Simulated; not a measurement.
All-electron atom: Bk3+ in [Rn] 5f8 (the NIST ground configuration). Method: Dirac Kohn-Sham, PBEsol, spin-unpolarised, spherical densities, finite nucleus; open shells are shared between the two j in proportion to 2j + 1; Fermi nuclear charge, rms radius 5.82 fm (estimated from 0.836 A^(1/3) + 0.57 fm); computed with a radial shooting solver on a logarithmic mesh with Libxc functionals.

Unscreened Slater integrals over Kohn-Sham orbitals (eV). Large and small components are both included.

\begin{tabular}{lr}
integral & value \\ \hline
F0(5f7/2,5f7/2) & 21.041 \\
F2(5f7/2,5f7/2) & 10.397 \\
F4(5f7/2,5f7/2) & 6.7659 \\
F6(5f7/2,5f7/2) & 4.9586 \\
F0(5f7/2,5f5/2) & 21.321 \\
F2(5f7/2,5f5/2) & 10.542 \\
F4(5f7/2,5f5/2) & 6.8641 \\
G2(5f7/2,5f5/2) & 10.527 \\
G4(5f7/2,5f5/2) & 6.8561 \\
G6(5f7/2,5f5/2) & 5.0268 \\
F0(5f7/2,6p3/2) & 16.452 \\
F2(5f7/2,6p3/2) & 7.1700 \\
G2(5f7/2,6p3/2) & 4.5988 \\
G4(5f7/2,6p3/2) & 3.4119 \\
F0(5f7/2,6p1/2) & 18.266 \\
G4(5f7/2,6p1/2) & 4.6171 \\
F0(5f5/2,5f5/2) & 21.612 \\
F2(5f5/2,5f5/2) & 10.701 \\
F4(5f5/2,5f5/2) & 6.9737 \\
F0(5f5/2,6p3/2) & 16.569 \\
F2(5f5/2,6p3/2) & 7.1037 \\
G2(5f5/2,6p3/2) & 4.4081 \\
G4(5f5/2,6p3/2) & 3.2929 \\
F0(5f5/2,6p1/2) & 18.431 \\
G2(5f5/2,6p1/2) & 6.2198 \\
F0(6p3/2,6p3/2) & 14.497 \\
F2(6p3/2,6p3/2) & 7.9561 \\
F0(6p3/2,6p1/2) & 15.479 \\
G2(6p3/2,6p1/2) & 7.8686 \\
F0(6p1/2,6p1/2) & 16.804 \\
\end{tabular}

Timing: the calculation behind this needed 0.21 s of wall time on one thread (processor not recorded).
